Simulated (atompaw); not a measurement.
# Plane-wave convergence, PAW (atompaw) potential for californium

californium, PAW, made with atompaw 4.2.0.5 (PBE, scalar-relativistic). Core [Xe] 4f14 5d10 5f9, reference 6s2 6p6 6d0 7s0 7p0 (charge +3). Waves: 6s (bound): rc 1.85 bohr; 7s (bound, empty): rc 3.00 bohr; 6p (bound): rc 2.65 bohr; 7p (bound, empty): rc 3.00 bohr; 6d (bound, empty): rc 3.00 bohr; 6d channel at 2.1 Ry: rc 3.00 bohr; 6f channel at 0.15 Ry: rc 2.90 bohr; 6f channel at 0.9 Ry: rc 2.90 bohr. Local part: vpsmatchnc scheme with l = 4 at 0 Ry, radius 2.85 bohr. Core correction: smooth core density matched at 2.80 bohr. Augmentation charge: besselshape compensation charge, radius 2.90 bohr; PAW radius 3.00 bohr; waves and projectors: custom rrkj gramschmidtortho.

The pseudo-atom Hamiltonian at the reference potential is diagonalised in spherical Bessel functions j_l(qr) that vanish at 20 bohr, with q² up to the cutoff. All-electron valence levels (Ry): 6s -6.2323, 7s -1.7591, 6p -3.7792, 7p -1.2414, 6d -1.7167.

Problem. How do the lowest levels (Ry) of each channel move with the cutoff, and are there ghosts?

Solution.

```
cutoff (Ry)     s #1     s #2     p #1     p #2     p #3     d #1     f #1     f #2  Σ f·Δε (mRy)
          8  -6.0853  -1.7589  -3.7366  -1.2411  -0.6206  -1.6999  -0.6611  -0.3964         549.8
         10  -6.1871  -1.7590  -3.7736  -1.2412  -0.6207  -1.7148  -0.6615  -0.3967         123.9
         15  -6.2294  -1.7591  -3.7788  -1.2414  -0.6209  -1.7164  -0.6621  -0.3969           8.2
         18  -6.2320  -1.7591  -3.7790  -1.2414  -0.6211  -1.7166  -0.6622  -0.3969           1.9
         25  -6.2320  -1.7591  -3.7792  -1.2414  -0.6216  -1.7167  -0.6622  -0.3969           0.8
         30  -6.2322  -1.7591  -3.7792  -1.2414  -0.6216  -1.7167  -0.6622  -0.3969           0.4
        400  -6.2323  -1.7591  -3.7792  -1.2414  -0.6217  -1.7167  -0.6622  -0.3969           0.0
```

Result: no extra level below or beside the all-electron valence levels (s, p, d, f tested); 10 mRy is reached at 15 Ry and 1 mRy at 21 Ry.

Time and hardware: the atompaw run behind this took 8.5 s of wall time on one thread (processor not recorded).
